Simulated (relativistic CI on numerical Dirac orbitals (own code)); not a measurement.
## Cubic crystal-field splitting of Pa⁴⁺ by operator equivalents

Problem. Pa⁴⁺ (5f) sits in a cubic field with the Wybourne parameters B⁴₀ = 10440 and B⁶₀ = 2200 cm⁻¹. Find the levels of its ground J multiplet, neglecting the mixing with the other J.

Working.
1. One f electron has the ground level ²F5/2 with g_J = 6/7 and the Stevens factor β = 2/315. Rank 6 cannot act within J = 5/2.
2. Stevens form: B₄ = β B⁴₀/8 = 8.2857 cm⁻¹, in H = B₄(O₄⁰ + 5O₄⁴).
3. The eigenvalues of O₄⁰ + 5O₄⁴ for J = 5/2 are −240 (Γ7 doublet) and +120 (Γ8 quartet): E(Γ7) = -1988.6, E(Γ8) = 994.3 cm⁻¹.
4. Order and energies above the lowest: Γ7 0.0, Γ8 2982.9 cm⁻¹. A Γ7 ground doublet has the isotropic |g| = 1.429.

Check. Diagonalising spin-orbit coupling (free-ion gap 5501 cm⁻¹, from a Dirac-Coulomb-Breit calculation) and field together in all 14 states gives Γ7 0.0, Γ8 2317.7 cm⁻¹, with |g| = 1.266. The other multiplet starts at 5449 cm⁻¹; the differences from the hand values come from J mixing and grow with the ratio of the field to that gap. Here they are large, so operator equivalents within one J are not enough.
